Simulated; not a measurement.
C3H5O3, charge +1, singlet, geometry from GFN2-xTB; PBE/6-31G run with an electronic-structure code.

This input is right and runs as meant.

The input:
Input:
```yaml
crystal:
  periodic: [false, false, false]
  atoms:
    - {symbol: O, position_ang: [1.95748784, -0.27218951, 0.25694050]}
    - {symbol: C, position_ang: [0.71157370, -0.09779135, 0.09291878]}
    - {symbol: O, position_ang: [-0.11883146, -1.01392262, 0.41561781]}
    - {symbol: C, position_ang: [-1.45568286, -0.56035097, 0.12812415]}
    - {symbol: C, position_ang: [-1.22471823, 0.85306571, -0.44647811]}
    - {symbol: O, position_ang: [0.21108993, 0.98360706, -0.39619007]}
    - {symbol: H, position_ang: [2.54572447, 0.46266413, -0.00759398]}
    - {symbol: H, position_ang: [-2.02566280, -0.57340310, 1.06081133]}
    - {symbol: H, position_ang: [-1.90571494, -1.26033741, -0.58070798]}
    - {symbol: H, position_ang: [-1.53967103, 0.96714092, -1.48661242]}
    - {symbol: H, position_ang: [-1.65968183, 1.65443568, 0.15576821]}
basis:
  gaussian:
    orbitals: 6-31G
hamiltonian:
  xc: pbe
total_charge: 1
```

It converges to -342.20480 Eh.

Edit:
```diff
 crystal:
-  periodic: [false, false, false]
   atoms:
```

Problem. What does the program do after this edit?

Solution. periodic was left out. The program stops before any SCF cycle: `Error: YAML parse error: error: line 2 column 3: crystal: missing field 'lattice' (a structure is typed as 'lattice' and 'atoms', a molecule's as 'atoms' in Å alone, or read from a run's directory, 'checkpoint')`.

Edit:
```diff
 total_charge: 1
+magnetization: {spin_polarized: true, initial_magnetization: 2}
```

Problem. What does the program do after this edit?

Solution. 2 unpaired electrons were typed, another state of the same parity. The run ends without an error, but with the wrong result: -341.97580 Eh against -342.20480 Eh for the correct input (143.7 kcal/mol). Signs: <S^2> 2.00 in place of 0.00.

Edit:
```diff
 total_charge: 1
+scf:
+  occupations: {method: fixed}
```

Problem. Predict the outcome of the edited job.

Solution. A plane-wave key was typed in a Gaussian-basis run. The program stops before any SCF cycle: `Error: invalid value for 'basis.gaussian': such a run doesn't read scf.occupations; remove what it names`.

Edit:
Input:
```diff
-    - {symbol: H, position_ang: [-1.65968183, 1.65443568, 0.15576821]}
+    - {symbol: H, position_ang: [-1.35520731, 1.09347670, -0.26580421]}
 basis:
```

Problem. What does the program do after this edit?

Solution. Two atoms were placed far too close. The run ends without an error, but with the wrong result: -339.29352 Eh against -342.20480 Eh for the correct input (2.91 Eh).
